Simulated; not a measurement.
Ra V, 84 electrons, occupied as [Hg] 6p4.

Method: Dirac Kohn-Sham, BLYP, spin-unpolarised, spherical densities, point nucleus; open shells fill j = l - 1/2 first; computed with a radial shooting solver on a logarithmic mesh with Libxc functionals.

Energy parts (eV):
| part | energy |
|---|---|
| total | -681596.09 |
| kinetic | 817720.78 |
| electron-nucleus | -1741311.77 |
| Hartree | 254017.09 |
| exchange-correlation | -12022.19 |

Orbitals (lengths in bohr, moments of r in powers of bohr; r(max) is where P^2 peaks):
orbital  occ.  eigenvalue (eV)      <r^2>    r(max)  small-component weight
1s1/2       2        -104069.5  0.0002958  0.008768                1.15e-01
2s1/2       2        -19135.39   0.004392   0.05186                2.69e-02
2p1/2       2        -18422.49   0.003055   0.03742                2.70e-02
2p3/2       4        -15344.99   0.004226   0.04585                2.32e-02
3s1/2       2        -4772.963    0.02841    0.1461                9.16e-03
3p1/2       2        -4450.271    0.02565    0.1356                9.11e-03
3p3/2       4        -3749.716    0.03185    0.1525                8.00e-03
3d3/2       4        -3231.875    0.02404    0.1177                7.89e-03
3d5/2       6        -3086.676    0.02570    0.1222                7.60e-03
4s1/2       2        -1198.206     0.1334    0.3263                3.26e-03
4p1/2       2        -1055.073     0.1340    0.3228                3.16e-03
4p3/2       4        -876.6852     0.1629    0.3561                2.73e-03
4d3/2       4        -646.7356     0.1647    0.3450                2.52e-03
4d5/2       6        -613.6205     0.1742    0.3547                2.42e-03
4f5/2       6        -312.5909     0.1748    0.3058                2.07e-03
4f7/2       8        -304.3568     0.1798    0.3102                2.03e-03
5s1/2       2        -277.9344     0.5988    0.6893                9.87e-04
5p1/2       2        -224.7198     0.6617    0.7137                8.95e-04
5p3/2       4        -185.4589     0.8085    0.7864                7.55e-04
5d3/2       4        -108.3532      1.082    0.8670                5.71e-04
5d5/2       6        -102.7526      1.150    0.8921                5.41e-04
6s1/2       2         -69.2704      2.947     1.501                2.34e-04
6p1/2       2         -54.3200      3.663     1.647                1.89e-04
6p3/2       2         -47.6401      4.479     1.827                1.57e-04

The highest occupied level is 6p3/2 at -47.640 eV. For comparison, the ionisation energy in NIST's Atomic Spectra Database is 53 eV (theoretical). In exact Kohn-Sham theory the highest level is minus the ionisation energy, but local and semilocal functionals leave it too shallow, through self-interaction and a potential that decays too fast; potentials with the right tail come closer.

Beside tabulated values, note that spin-unpolarised runs miss the spin-polarisation part of the exchange energy of open shells.

Timing: the run behind this needed 0.18 s on one thread (processor not recorded).
